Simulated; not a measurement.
C$_{2}$H$_{4}$GaN. Total charge 0; spin multiplicity 1. The bonds changed during the relaxation, so this is another structure than the one it started from.

```xyz
8

N    -1.3082    0.1989    0.2403
C    -0.0927   -0.3597   -0.0085
C     1.0725    0.3193   -0.0436
Ga    0.6851   -2.2187   -0.3038
H    -1.4177    1.2015    0.2058
H    -2.1377   -0.3237    0.0309
H     1.1840    1.3952    0.0922
H     2.0149   -0.2128   -0.2134
```

Question: List the harmonic frequencies (cm⁻¹, unscaled) at PBE0-D4/def2-TZVP. (Best estimate.)

Answer: The calculation gave: 171, 208, 277, 335, 490, 523, 698, 797, 1002, 1108, 1308, 1466, 1614, 1659, 3046, 3136, 3565, 3712.

Question: Is this a minimum?

Answer: Yes, all 18 modes are real.

Question: Give the ideal-gas thermochemistry at 298.15 K and 1 bar (rigid rotor, harmonic oscillator; point group C1, symmetry number 1).

Answer: Zero-point energy 150.2 kJ/mol; H(298) − E = 167.2 kJ/mol; entropy 314.7 J/(mol·K), of which translation 167.7, rotation 108.2, vibration 38.8; G(298) − E = 73.4 kJ/mol.

Question: And at 400, 500, 600, 800 and 1000 K?

Answer: 
```json
{"T (K)": "400", "H − E (kJ/mol)": "176.4", "S (J/mol/K)": "341.1", "G − E (kJ/mol)": "40.0"}
{"T (K)": "500", "H − E (kJ/mol)": "186.6", "S (J/mol/K)": "363.8", "G − E (kJ/mol)": "4.7"}
{"T (K)": "600", "H − E (kJ/mol)": "197.8", "S (J/mol/K)": "384.2", "G − E (kJ/mol)": "-32.7"}
{"T (K)": "800", "H − E (kJ/mol)": "222.5", "S (J/mol/K)": "419.6", "G − E (kJ/mol)": "-113.2"}
{"T (K)": "1000", "H − E (kJ/mol)": "249.5", "S (J/mol/K)": "449.8", "G − E (kJ/mol)": "-200.2"}
```

Wall times of runs on this molecule (8 atoms): PBE0-D4/def2-TZVP relaxation, 29 s; PBE0-D4/def2-TZVP vibrational analysis, 84 s. They ran on 2 threads of AMD EPYC 9R14. The hosts were shared, and the program was a development build.
